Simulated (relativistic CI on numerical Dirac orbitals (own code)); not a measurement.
## Radial parameters of Ac12+

Computed by Dirac-Coulomb-Breit CI, orbitals from a KLI potential per configuration, model QED, unscaled Slater integrals (own radial code, finite nucleus).

Slater integrals F^k, G^k are unscaled and averaged over j, outside the closed core [Kr] 4d10 4f14; ζ comes from projecting the Hamiltonian with its Breit term on Σ l·s of the shell.

- 5s²5p⁶5d⁹: ζ(5d) = 21031 cm⁻¹; <r>(5d) = 0.9161, <r^2>(5d) = 0.9452 (bohr units).
- 5s²5p⁶5d⁸5f: F^2(5d,5d) = 115480, F^4(5d,5d) = 79054, ζ(5d) = 21316, F^2(5d,5f) = 94379, F^4(5d,5f) = 62360, G^1(5d,5f) = 113840, G^3(5d,5f) = 71463, G^5(5d,5f) = 51438, ζ(5f) = 1795.7 cm⁻¹; <r>(5d) = 0.9129, <r^2>(5d) = 0.9388, <r>(5f) = 1.168, <r^2>(5f) = 1.552 (bohr units).
- 5s²5p⁶5d⁸6s: F^2(5d,5d) = 115680, F^4(5d,5d) = 79195, ζ(5d) = 21448, G^2(5d,6s) = 29855 cm⁻¹; <r>(5d) = 0.911, <r^2>(5d) = 0.9352, <r>(6s) = 1.384, <r^2>(6s) = 2.121 (bohr units).

(1) Give the Racah parameters of the d shell in 5s²5p⁶5d⁸5f.

In this model ζ of a weakly bound d, f or g electron outside closed shells comes out too small, for d by up to a factor of two or three and at times with the wrong sign; that of an outer p electron is too small as well.

Averages of the first 10 configurations, taken without configuration mixing, which lowers the lowest level and can move excited configurations by several eV; other configurations of the list can lie among them:

```
Configuration  Parity  States  Average energy above the lowest level (eV)
    5s²5p⁶5d⁹    even      10                                         3.6
  5s²5p⁶5d⁸5f     odd     630                                        99.9
  5s²5p⁶5d⁸6s    even      90                                        65.7
   5s²5p⁵5d¹⁰     odd       6                                       115.0
  5s²5p⁶5d⁸6p     odd     270                                        94.4
  5s²5p⁶5d⁸5g    even     810                                       166.3
5s²5p⁶5d⁷6s6p     odd    1440                                       158.3
    5s5p⁶5d¹⁰    even       2                                       204.4
5s²5p⁶5d⁷5f6s     odd    3360                                       163.8
  5s²5p⁵5d⁹5f    even     840                                       210.6
```

Results:

(1) B = F²/49 − 5F⁴/441 = 1461 cm⁻¹ and C = 35F⁴/441 = 6274 cm⁻¹.

The run behind this took 2.5 s (wall time) on one thread of Arm Neoverse V1. The host was shared with other jobs, which can slow a run.
